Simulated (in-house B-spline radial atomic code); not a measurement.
Radial electron density of Md XLIII (Md42+), [Kr] 4d10 4f13. Computed with an all-electron radial atomic-structure program (B-spline basis): Dirac-Hartree-Fock, average of configuration, Fermi nucleus of rms radius 5.89206 fm.

Columns: r (bohr), 4πr²n(r) (electrons per bohr), bar.

```
0.000198    4.435 #
0.000238    5.827 #
0.000285    7.553 ##
0.000343    9.787 ##
0.000411    12.52 ###
0.000494       16 ####
0.000593    20.27 #####
0.000711     25.5 ######
0.000854    31.94 #######
 0.00103    39.92 #########
 0.00123    48.92 ###########
 0.00148    59.91 #############
 0.00177    72.13 ################
 0.00213     86.3 ###################
 0.00256    101.6 #######################
 0.00307    117.3 ##########################
 0.00368    132.7 ##############################
 0.00442    146.8 #################################
 0.00531    157.8 ###################################
 0.00637    164.5 #####################################
 0.00765    165.8 #####################################
 0.00918    161.8 ####################################
   0.011    154.2 ##################################
  0.0132    146.2 #################################
  0.0159    142.5 ################################
  0.0191    147.5 #################################
  0.0229    161.7 ####################################
  0.0275      181 ########################################
   0.033    195.9 ############################################
  0.0396    197.2 ############################################
  0.0475    183.6 #########################################
  0.0571    165.9 #####################################
  0.0685    161.6 ####################################
  0.0822    176.4 #######################################
  0.0987    193.5 ###########################################
   0.119    186.8 ##########################################
   0.142    155.5 ###################################
   0.171    125.9 ############################
   0.205    124.9 ############################
   0.246    136.8 ###############################
   0.295    127.3 ############################
   0.355    87.48 ####################
   0.426     42.7 ##########
   0.511    14.25 ###
   0.614    3.042 #
   0.736   0.4043 
   0.884  0.02935 
    1.06 0.001099
```

On this grid the curve has 4 maxima, near 0.00765, 0.0396, 0.0987, 0.246 bohr.

The 4f7/2 radial function P(r) = rR(r), positive near the nucleus, with its small component Q(r) (sign convention: Q ≈ (P' + κP/r)/2c):

```json
{"r (bohr)": "0.0159", "P": "0.003279", "Q": "-0.0002863"}
{"r (bohr)": "0.0229", "P": "0.01171", "Q": "-0.001002"}
{"r (bohr)": "0.033", "P": "0.03924", "Q": "-0.003265"}
{"r (bohr)": "0.0475", "P": "0.1197", "Q": "-0.009612"}
{"r (bohr)": "0.0685", "P": "0.3246", "Q": "-0.02494"}
{"r (bohr)": "0.0987", "P": "0.7444", "Q": "-0.05413"}
{"r (bohr)": "0.142", "P": "1.372", "Q": "-0.09325"}
{"r (bohr)": "0.205", "P": "1.918", "Q": "-0.1204"}
{"r (bohr)": "0.295", "P": "1.864", "Q": "-0.1072"}
{"r (bohr)": "0.426", "P": "1.125", "Q": "-0.05946"}
{"r (bohr)": "0.614", "P": "0.3491", "Q": "-0.01737"}
{"r (bohr)": "0.884", "P": "0.04084", "Q": "-0.001959"}
```

Cost: a run of the calculation behind this took 1.5 s of wall time on one thread (processor not recorded).
